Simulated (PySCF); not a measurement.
# A run with a changed setting

The sound run of Eu(OCH3)3 (singlet in the valence; each metal's 4f electrons, 6 of them, lie in its core potential, out of spins and levels) uses PySCF 2.14.0, RKS r2SCAN, Eu lcecp-1-SVP with ECP52, O def2-SVP, C def2-SVP, H def2-SVP; non-relativistic Hamiltonian with scalar-relativistic core potentials where named; density fitting; no spin-orbit coupling, grid (50, 194), threshold 1e-8 and 55 cycles at the relaxed geometry. This run, with dm0 from free metal ions and neutral atoms, differs:

```python
mol = gto.M(atom='''
Eu     0.00000     0.00000     0.00000
O      2.10208     0.00305     0.00000
C      3.48811    -0.00139    -0.00000
H      3.90242     0.51493    -0.88980
H      3.90242     0.51493     0.88980
H      3.90271    -1.03029    -0.00000
O     -1.05368     1.81893     0.00000
C     -1.74285     3.02149     0.00000
H     -2.39715     3.12213    -0.88980
H     -2.39715     3.12213     0.88980
H     -1.05910     3.89500     0.00000
O     -1.04840    -1.82198    -0.00000
C     -1.74526    -3.02010     0.00000
H     -1.50527    -3.63706    -0.88980
H     -1.50527    -3.63706     0.88980
H     -2.84362    -2.86470     0.00000''',
    basis={'Eu': 'lcecp-1-SVP', 'O': 'def2-SVP', 'C': 'def2-SVP', 'H': 'def2-SVP'},
    ecp={'Eu': 'lcecp-1-SVP'},
    charge=0, spin=0)
mf = dft.RKS(mol, xc='R2SCAN')
mf.grids.atom_grid = (10, 14)  # f atoms: unpruned
mf = mf.density_fit()  # fitting sets: Eu AutoAux, O def2-universal-JKFIT, C def2-universal-JKFIT, H def2-universal-JKFIT
mf.conv_tol = 1e-08; mf.max_cycle = 55
mf.kernel(dm0)
mf.nuc_grad_method().kernel()
```

What was changed, and how did it end?

The integration grid was changed. It converged in 12 cycles, -5.552 eV from the sound run, largest force component 7.62 eV/Å. These settings are unsound on purpose: the numbers aren't the compound's.
```
init E= -384.11199275753
cycle= 1 E= -380.426938597694  delta_E= 3.69  |g|= 1.02  |ddm|= 3.93
cycle= 2 E= -377.901872121687  delta_E= 2.53  |g|= 2.93  |ddm|= 3.53
cycle= 3 E= -380.499812100747  delta_E= -2.6  |g|= 0.743  |ddm|= 3.25
cycle= 4 E= -380.623949146622  delta_E= -0.124  |g|= 0.196  |ddm|= 0.706
cycle= 5 E= -380.625726666809  delta_E= -0.00178  |g|= 0.181  |ddm|= 0.292
...
cycle= 10 E= -380.632976478089  delta_E= -8.97e-07  |g|= 0.000817  |ddm|= 0.00212
cycle= 11 E= -380.632976627684  delta_E= -1.5e-07  |g|= 0.000178  |ddm|= 0.000813
cycle= 12 E= -380.63297663685  delta_E= -9.17e-09  |g|= 2.7e-05  |ddm|= 0.00023
Extra cycle  E= -380.632976636543  delta_E= 3.07e-10  |g|= 4.87e-05  |ddm|= 6.15e-05
converged SCF energy = -380.632976636543
```

Run from Python with OMP_NUM_THREADS=4; the lines above give its settings. Where DIIS fails, smearing, a level shift and second-order steps follow.
It took 4.4 s on 4 threads of Arm Neoverse V2 (shared host).

No frequency check is given that shows the relaxed geometry to be a minimum. An lcecp potential fixes the number of 4f electrons, so in runs with it no electron can move into or out of that shell.
